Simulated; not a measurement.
One start relaxed at several levels (unnamed code in def2-TZVP with def2 ECPs; the program runs unrestricted): WN, multiplicity 6.

```xyz
2

W     -0.0233    -0.0121    -1.1144
N      0.0233     0.0121     1.1144
```
Charge 0, spin multiplicity 6.

Bonds are judged by distance (1.2 times the sum of covalent radii, 1.32 for bridging hydrogen, 1.5 where pieces are held stiffly; atoms across a flat four-ring of two O, N, S or halogen bridges, and doubly bridged s-block atoms, are not joined).

The multiplicity alone is fixed; the levels may sit in different spatial states. CCSD(T) was run as well and is left out as doubtful (T1 = 0.066).

```tsv
level	first stationary point	lowering from it (kcal/mol)	final structure	point group	N–W bonds (Å)	lowest mode (cm⁻¹)	rough cost (core-s, shared machine)
PBE	minimum	0.0	same bonds	C∞v	1.862	793	40
r2SCAN	minimum	0.0	same bonds	C∞v	1.857	798	70
B3LYP (VWN5)	minimum	0.0	same bonds	C∞v	1.856	806	50
PBE0	minimum	0.0	same bonds	C∞v	___	___	40
```

Problem. Estimate the withheld PBE0 entries.

Solution. 
- PBE0, N–W bonds (Å): 1.844
- PBE0, lowest mode (cm⁻¹): 816

Spin–orbit coupling is left out, which matters for heavy atoms.
PBE: At this level the state lies 75.1 kcal/mol above the end found at multiplicity 4.
PBE: At the end point <S²> = 8.79.
r2SCAN: At this level the state lies 66.8 kcal/mol above the end found at multiplicity 4, a state with doubts of its own.
r2SCAN: At the end point <S²> = 8.83.
B3LYP (VWN5): At this level the state lies 70.9 kcal/mol above the end found at multiplicity 4.
B3LYP (VWN5): At the end point <S²> = 8.78.
PBE0: At this level the state lies 68.9 kcal/mol above the end found at multiplicity 4.
PBE0: At the end point <S²> = 8.81.
